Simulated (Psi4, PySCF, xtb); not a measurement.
Approach curve of the dimer Cl6Si2 ··· C2H4 (SMILES Cl[Si](Cl)(Cl)[Si](Cl)(Cl)Cl and C=C). Monomers: optimised at B3LYP-D3(BJ) (def2-TZVP), held rigid. Orientation: lowest of the rigid-body minima from ten starts at GFN2-xTB. R is the distance of the centres of mass, along which the second monomer moves.

- PBE-D3(BJ)/def2-TZVP, counterpoise-corrected (Psi4)
- GFN1-xTB (xtb)
- RKS-B3LYP/6-31G* = restricted B3LYP/6-31G*, spherical d, no counterpoise correction (PySCF 2.14.0)
- wB97M-V/def2-TZVP, counterpoise-corrected (Psi4)

Interaction energies in kJ/mol:

| R / Å | PBE-D3(BJ)/def2-TZVP | GFN1-xTB | RKS-B3LYP/6-31G* |
|---|---|---|---|
| 4.04 | 4.69 | -1.99 | 21.39 |
| 4.18 | -1.39 | -5.25 | 13.27 |
| 4.42 | -6.63 | -7.27 | 5.40 |
| 4.61 | -8.00 | -7.32 | 2.32 |
| 4.80 | -8.08 | -6.82 | 0.76 |
| 5.08 | -7.09 | -5.77 | -0.11 |
| 5.44 | -5.31 | -4.42 | -0.19 |
| 5.89 | -3.41 | -3.03 | 0.01 |
| 6.62 | -1.55 | -1.56 | 0.08 |
| 7.66 | -0.53 | -0.60 | 0.02 |
| 8.93 | -0.19 | -0.20 | 0.01 |

Predict the corresponding wB97M-V/def2-TZVP column.

4.04: 4.49; 4.18: -1.47; 4.42: -6.26; 4.61: -7.31; 4.80: -7.17; 5.08: -6.10; 5.44: -4.46; 5.89: -2.85; 6.62: -1.34; 7.66: -0.48; 8.93: -0.18 (kJ/mol).
